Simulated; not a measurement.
Reaction: C3H5N (SMILES [C-]#[N+]CC) → C3H5N (propa-1,2-dien-1-amine, SMILES C=C=CN)
Each species at its own B3LYP-D3(BJ)/def2-TZVP minimum, one conformer.

Total energies in hartree. Radicals and triplets start from unrestricted determinants; spin-orbit coupling is neglected. Correlated methods leave the cores frozen. No relativity.

| species | HF/cc-pVTZ | CCSD(T)/cc-pVTZ | HF/cc-pVQZ | CCSD(T)/cc-pVQZ | CCSD(T)/cc-pVDZ | CCSDT(Q)/cc-pVDZ |
|---|---|---|---|---|---|---|
| 1: C3H5N (SMILES [N+](CC)#[C-]) | -170.99349 | -171.73120 | -171.00491 | -171.78089 | -171.55987 | -171.56222 |
| 2: C3H5N (SMILES C=C=CN) | -170.95317 | -171.70213 | -170.96514 | -171.75367 | -171.52365 | -171.52623 |

### Question
Work out the isomerisation energy (0 K, harmonic B3LYP-D3(BJ) zero-point energies) in kcal/mol: take Hartree-Fock from cc-pVQZ, extrapolate the CCSD(T) correlation energy as X^-3 (X = 3, 4), and add CCSDT(Q) - CCSD(T) in cc-pVDZ. The further terms named in the bracket sum to -0.00070 hartree. 1 hartree = 627.51 kcal/mol.

### Answer

Species 1: correlation (64·(-0.77598) - 27·(-0.73771))/37 = -0.80391; step -0.00235; E1 = -171.00491 + (-0.80391) + (-0.00235) = -171.81117
Species 2: correlation (64·(-0.78853) - 27·(-0.74896))/37 = -0.81741; step -0.00258; E2 = -170.96514 + (-0.81741) + (-0.00258) = -171.78513
-1·E1 +1·E2 -0.00070 = 0.02534 hartree = 15.9 kcal/mol.
